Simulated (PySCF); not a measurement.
Structure problem from calculated spectra and properties.

Formula: C5H14OP; charge +1.

| Quantity | Value |
| --- | --- |
| Triplet | lowest triplet excitation (Tamm–Dancoff): 7.22 eV [TDA CAM-B3LYP/def2-SVPD] |
| UV, first state | lowest singlet excitation: 7.54 eV (165 nm, f = 0.001) [TDDFT CAM-B3LYP/def2-SVPD] |
| Polarisability | 82.9 au [CAM-B3LYP/def2-SVPD] |
| Rotational structure | rotational constants A, B, C: 3.428, 1.359, 1.185 GHz [PBE0-D3(BJ)/def2-SVP] |
| NMR, other nuclei | isotropic shieldings of nuclei other than C and H, by class: 299 (1 O), 328 (1 P) ppm [GIAO PBE0/pcSseg-1] |
| 1H NMR | chemical shifts (computed TMS as zero) by class: 6.30 (1 H), 4.04 (2 H), 2.12 (2 H), 2.01 (2 H), 1.94 (6 H), 1.20 (1 H) ppm [GIAO PBE0/pcSseg-1] |
| 13C NMR | chemical shifts (computed TMS as zero) by class: 64.7 (1 C), 25.6 (1 C), 22.8 (1 C), 7.2 (2 C) ppm [GIAO PBE0/pcSseg-1] |

The electronic properties come from PySCF, for the isolated species, density fitting. Levels stand in brackets. NMR shifts are as computed; neighbouring signals can stand in another order in a measured spectrum. Geometry: PBE0-D3(BJ)/def2-SVP, one conformer, isolated ion. NMR classes are plain means over equivalent atoms (diastereotopic ones count apart unless rotation or inversion swaps them), as if these changed places fast.

Q: What is the compound? Reason from the data.

A: Numbering: `[CH3:1][PH+:2]([CH3:3])[CH2:4][CH2:5][CH2:6][OH:7]`. 5 carbons fall into 4 classes; from least to most shielded: carbinol carbon (C–OH) [C6] (64.7 ppm), chain CH2 carbon [C5] (25.6 ppm), sp3 carbon bound to phosphorus [C4] (22.8 ppm), sp3 carbon bound to phosphorus [C1/C3] (7.2 ppm, 2 C, up to 2.5 ppm apart in this geometry). Hydrogen classes from least to most shielded: 1 H on a phosphonium phosphorus, P2 (6.30 ppm), 2 H on a carbinol carbon (C–OH), C6 (4.04 ppm), 2 H on a chain CH2 carbon, C5 (2.12 ppm), 2 H on an sp3 carbon bound to phosphorus, C4 (2.01 ppm), 6 H on 2 like atoms (sp3 carbon bound to phosphorus), C1/C3 (1.94 ppm, a mean of values up to 1.4 ppm apart in this geometry), 1 H on an alcohol oxygen, O7 (1.20 ppm). The other shieldings belong to: 299 ppm, alcohol oxygen [O7]; 328 ppm, phosphonium phosphorus [P2]. The optimised geometry has point group C1 and is an asymmetric top. Structure: `C[PH+](C)CCCO`. Computed isomers that give other values at the same levels: `CCCC[PH2+]CO` (rotational constant A: 6.557 GHz; this holds for the one conformer computed). The assignments are read from this structure; whether some other isomer fits the data as well wasn't checked.

Conformer computed: `[CH3:1][PH+:2]([CH3:3])[CH2:4][CH2:5][CH2:6][OH:7]`: C1–P2–C4–C5 -43°, P2–C4–C5–C6 -62°, C4–C5–C6–O7 58°, H–O7–C6–C5 178°.

Wall time of the runs with 21 atoms in the input: PBE0/pcSseg-1 NMR shielding, 28 s; PBE0-D3(BJ)/def2-SVP geometry optimisation (2 runs), 82 s to 1.9 min each; TDDFT CAM-B3LYP/def2-SVPD, 3.3 min. They ran on one thread of Arm Neoverse V2 or Intel Xeon Platinum 8488C. This isn't a like-for-like benchmark. The hosts were shared with other jobs, which can slow a run.
